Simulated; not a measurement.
Values are calculated unless marked as measured or tabulated.
Ionisation ladder of promethium, from Pm VII to Pm XVIII. Each ion is in the ground configuration listed by NIST, and IE = E(next ion) - E(this ion). Level of theory: scalar-relativistic Kohn-Sham, PBE, spin-unpolarised, spherical densities, finite nucleus; Fermi nuclear charge, rms radius 4.962 fm (a radial shooting solver on a logarithmic mesh with Libxc functionals).

Pm VII: configuration [Kr] 4d10 4f3 5s2 5p4; E (hartree) -10011.2815; IE, Delta-SCF (eV) 99.427; -e(HOMO) (eV) 82.964; HOMO 4f; <r> HOMO (bohr) 0.839; IE, NIST (eV) 101; kind theory; error (eV) -1.573
Pm VIII: configuration [Kr] 4d10 4f3 5s2 5p3; E (hartree) -10007.6276; IE, Delta-SCF (eV) 114.46; -e(HOMO) (eV) 100.03; HOMO 4f; <r> HOMO (bohr) 0.825; IE, NIST (eV) 116; kind theory; error (eV) -1.5
Pm IX: configuration [Kr] 4d10 4f3 5s2 5p2; E (hartree) -10003.4214; IE, Delta-SCF (eV) 129.86; -e(HOMO) (eV) 117.72; HOMO 4f; <r> HOMO (bohr) 0.811; IE, NIST (eV) 138; kind theory; error (eV) -8.1
Pm X: configuration [Kr] 4d10 4f3 5s2 5p1; E (hartree) -9998.6491; IE, Delta-SCF (eV) 145.59; -e(HOMO) (eV) 136.00; HOMO 4f; <r> HOMO (bohr) 0.798; IE, NIST (eV) 155; kind theory; error (eV) -9.4
Pm XI: configuration [Kr] 4d10 4f3 5s2; E (hartree) -9993.2987; IE, Delta-SCF (eV) 168.25; -e(HOMO) (eV) 154.84; HOMO 4f; <r> HOMO (bohr) 0.785; IE, NIST (eV) 174; kind theory; error (eV) -5.8
Pm XII: configuration [Kr] 4d10 4f2 5s2; E (hartree) -9987.1157; IE, Delta-SCF (eV) 196.04; -e(HOMO) (eV) 181.86; HOMO 4f; <r> HOMO (bohr) 0.754; IE, NIST (eV) 202; kind theory; error (eV) -6.0
Pm XIII: configuration [Kr] 4d10 4f1 5s2; E (hartree) -9979.9113; IE, Delta-SCF (eV) 225.34; -e(HOMO) (eV) 210.42; HOMO 4f; <r> HOMO (bohr) 0.727; IE, NIST (eV) 229; kind theory; error (eV) -3.7
Pm XIV: configuration [Kr] 4d10 5s2; E (hartree) -9971.6302; IE, Delta-SCF (eV) 252.66; -e(HOMO) (eV) 243.21; HOMO 5s; <r> HOMO (bohr) 1.18; IE, NIST (eV) 248; kind theory; error (eV) +4.7
Pm XV: configuration [Kr] 4d10 5s1; E (hartree) -9962.3451; IE, Delta-SCF (eV) 271.95; -e(HOMO) (eV) 262.32; HOMO 5s; <r> HOMO (bohr) 1.16; IE, NIST (eV) 269; kind theory; error (eV) +2.9
Pm XVI: configuration [Kr] 4d10; E (hartree) -9952.3512; IE, Delta-SCF (eV) 433.22; -e(HOMO) (eV) 416.46; HOMO 4d; <r> HOMO (bohr) 0.642; IE, NIST (eV) 430; kind theory; error (eV) +3.2
Pm XVII: configuration [Kr] 4d9; E (hartree) -9936.4307; IE, Delta-SCF (eV) 467.53; -e(HOMO) (eV) 450.43; HOMO 4d; <r> HOMO (bohr) 0.634; IE, NIST (eV) 462; kind theory; error (eV) +5.5
Pm XVIII: configuration [Kr] 4d8; E (hartree) -9919.2494; IE, Delta-SCF (eV) 502.52; -e(HOMO) (eV) 485.09; HOMO 4d; <r> HOMO (bohr) 0.626; IE, NIST (eV) 497; kind theory; error (eV) +5.5

Reference values: NIST Atomic Spectra Database (exp. = measured, semi-emp. = semi-empirical, theory = theoretical value adopted there). The ionisation energy per charge of the ion left behind rises most, in proportion, at Pm XVI ([Kr] 4d10), from 18.130 to 27.076 eV. Spin polarisation and multiplet splitting are left out, so open shells lie too high by an amount that depends on their filling. Spin-orbit splitting is averaged out at the scalar-relativistic level.

Beside tabulated values, note that spin-unpolarised runs miss the spin-polarisation part of the exchange energy of open shells.

Cost: 13 timed runs behind this needed 0.09 to 2.7 s of wall time each (median 0.1 s), on one thread (processor not recorded).
